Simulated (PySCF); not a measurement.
**Dipole moment and polarisability of `N[SiH2]C1CCC1`**

Compound: C₄H₁₁NSi.
Structure used (PBE0-D3(BJ)/def2-SVP), in Å, numbered top down from 1:
```
atom  x, y, z in Å
N1     2.504    0.855    0.501
Si2    1.377   -0.463    0.588
C3     0.025   -0.225   -0.695
C4    -1.230   -1.101   -0.440
C5    -1.918    0.128    0.186
C6    -0.856    1.030   -0.471
H7     3.107    1.039    1.295
H8     3.007    1.023   -0.364
H9     0.809   -0.434    1.973
H10    1.961   -1.835    0.379
H11    0.474   -0.322   -1.699
H12   -1.119   -1.998    0.192
H13   -1.711   -1.412   -1.381
H14   -1.832    0.128    1.283
H15   -2.971    0.308   -0.076
H16   -0.430    1.848    0.131
H17   -1.209    1.456   -1.424
```

Level: wB97X-D/def2-SVPD (PySCF), static field, nuclei fixed, core orbitals frozen in the response. The polarisability tensor in these axes (au):

```
x   88.54  0.57  3.26
y    0.57 79.22 -0.57
z    3.26 -0.57 73.14
```

What are the eigenvalues, a third of the trace, and Δα (Δα² = ½Σ(αi − αj)² over the three pairs)?

Principal values 72.41, 79.27 and 89.22 au; mean 80.30 au = 11.90 Å³ = 13.24 × 10⁻⁴⁰ C²·m²/J; Δα = 14.64 au (18 % of the mean).

What is the dipole moment, and where does it point?

(0.69, 0.34, -0.57) D, 0.96 D in size, pointing from the negative to the positive side. Measured along this direction, the outermost atoms are H14 and H15 at the negative end and H8 at the positive end.

Refractivity n − 1 of an ideal gas of it at 298.15 K and 1 atm, from the electronic α?

N = p/kT = 2.4615 × 10¹⁹ cm⁻³, so n − 1 = 2π × N × 11.90 × 10⁻²⁴ cm³ = 1840 × 10⁻⁶ at long wavelengths, for an ideal gas.

Rayleigh depolarisation ratio (linearly polarised light, static tensor)?

ρ = 3Δα²/(45ᾱ² + 4Δα²) = 642.9/(290160 + 857.3) = 0.00221.

In a dilute gas of rigid molecules at 350 K, how does the orientational term μ²/3kT compare with the electronic polarisability?

In Gaussian units μ²/3kT = 6.34 Å³ against 11.90 Å³, a ratio of 0.53; the Debye molar polarisation (4π/3)N_A(α + μ²/3kT) is 46.0 cm³/mol, leaving out the vibrational part.

Find the Langevin capture rate constant for NH4+ (18.034 u) meeting this molecule (101.066 u), k = 2.342 × 10⁻⁹ cm³/s × √(α in Å³ / reduced mass in u).

The reduced mass is 15.30 u, so k = 2.07 × 10⁻⁹ cm³/s. The formula leaves out the permanent dipole, which adds to the capture rate.

Traceless (Buckingham) quadrupole moment about the centre of nuclear charge: eigenvalues?

-6.72, 0.56, 6.16 D·Å. The values depend on the origin, since the dipole doesn't vanish. The electronic extent ⟨r²⟩ about the same centre is 853 bohr², a root-mean-square distance of 2.06 Å for the 56 electrons.

One conformer (not necessarily the lowest) at the PBE0-D3(BJ)/def2-SVP geometry, without solvent, vibrations or thermal averaging.

These values come from a run that also computed excited states and ΔSCF ions. On Arm Neoverse V1, one thread (shared host), this took 2.5 min wall.
